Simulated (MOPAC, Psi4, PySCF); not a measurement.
Internal rotation in SMILES O=Cc1cccc(-c2cccs2)c1 (C₁₁H₈OS), singlet. Scanned: dihedral O1–C2–C3–C4; all other coordinates were relaxed at GFN2-xTB. Points at φ and −φ are mirror images. Heavy atoms are numbered in the order of the SMILES O=Cc1cccc(-c2cccs2)c1, hydrogens after them in the order of the atoms that carry them; the mirror image has the same energies with the sign of each dihedral reversed.

Computed with: AM1, restricted, heats of formation // GFN2-xTB (MOPAC); RKS-B3LYP/6-31G* = PySCF 2.14.0 with restricted B3LYP/6-31G*, spherical d, density fitting // GFN2-xTB; RHF/6-31G* = restricted Hartree-Fock/6-31G*, spherical d, density fitting // GFN2-xTB in PySCF 2.14.0; PBE-D3(BJ)/def2-SVP // GFN2-xTB (Psi4).

Energies relative to the lowest point of each profile, in mEh; the last columns give the difference from PBE-D3(BJ):

```csv
φ / °,AM1,RKS-B3LYP/6-31G*,RHF/6-31G*,PBE-D3(BJ)/def2-SVP,AM1 − PBE-D3(BJ)/def2-SVP,RKS-B3LYP/6-31G* − PBE-D3(BJ)/def2-SVP,RHF/6-31G* − PBE-D3(BJ)/def2-SVP
-160,0.5,1.4,1.3,1.6,-1.0,-0.1,-0.3
-140,2.0,5.5,5.0,5.8,-3.8,-0.3,-0.8
-120,3.7,11.1,10.0,11.6,-7.9,-0.5,-1.6
-100,4.6,15.7,13.9,16.4,-11.8,-0.7,-2.5
-80,4.4,15.4,13.4,16.3,-11.9,-0.9,-2.9
-60,3.3,11.2,9.7,12.0,-8.7,-0.8,-2.3
-40,1.7,5.7,5.0,6.4,-4.7,-0.7,-1.4
-20,0.4,1.7,1.4,2.1,-1.6,-0.4,-0.6
0,0.0,0.3,0.3,0.5,-0.5,-0.2,-0.2
20,0.4,1.7,1.4,2.1,-1.6,-0.4,-0.6
40,1.7,5.7,5.0,6.4,-4.7,-0.7,-1.4
60,3.3,11.2,9.7,12.0,-8.7,-0.8,-2.3
80,4.4,15.4,13.4,16.3,-11.9,-0.9,-2.9
100,4.6,15.7,13.9,16.4,-11.8,-0.7,-2.5
120,3.7,11.1,10.0,11.6,-7.9,-0.5,-1.6
140,2.0,5.5,5.0,5.8,-3.8,-0.3,-0.8
160,0.5,1.4,1.3,1.6,-1.0,-0.1,-0.3
180,0.0,0.0,0.0,0.0,0.0,0.0,0.0
```

AM1 is furthest from PBE-D3(BJ)/def2-SVP at -80 (-11.9 mEh, below); its mean absolute difference over the points is 5.8 mEh.

RKS-B3LYP/6-31G* is furthest from PBE-D3(BJ)/def2-SVP at -80 (-0.9 mEh, below); its mean absolute difference over the points is 0.5 mEh.

RHF/6-31G* is furthest from PBE-D3(BJ)/def2-SVP at -80 (-2.9 mEh, below); its mean absolute difference over the points is 1.4 mEh.
